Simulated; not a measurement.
Q: These are the eigenvalues of the occupied orbitals of an atom or ion with whole-number occupations (hartree). Calculated with a radial shooting solver on a logarithmic mesh with Libxc functionals: scalar-relativistic Kohn-Sham, PBE, spin-unpolarised, spherical densities, finite nucleus; Fermi nuclear charge, rms radius of each element as measured or else 0.836 A^(1/3) + 0.57 fm.

| orbital | eigenvalue |
|---|---|
| 1s | -5107.687 |
| 2s | -982.9679 |
| 2p | -793.8934 |
| 3s | -253.8756 |
| 3p | -202.2581 |
| 3d | -162.3823 |
| 4s | -67.33106 |
| 4p | -50.51815 |
| 4d | -35.32916 |
| 4f | -19.87016 |
| 5s | -15.37471 |
| 5p | -10.00255 |
| 5d | -4.83349 |
| 6s | -2.12872 |
| 6p | -0.90238 |
| 5f | -0.16764 |
| 7s | -0.14696 |

Which element is it, and in what charge state? The configuration may be excited.

A: Z = 99, einsteinium, charge 0: Es in [Rn] 5f11 7s2. The list shows which subshells hold electrons but not how many an open one holds; the 1s level, -5107.7 hartree, gives Z - s = 101.1 by -(Z - s)^2/2, which with screening and relativity narrows Z to a few neighbours, and the depths of the outer levels then fix element, charge and occupations together.

Timing: the run behind this took 0.26 s (wall time) on one thread (processor not recorded).
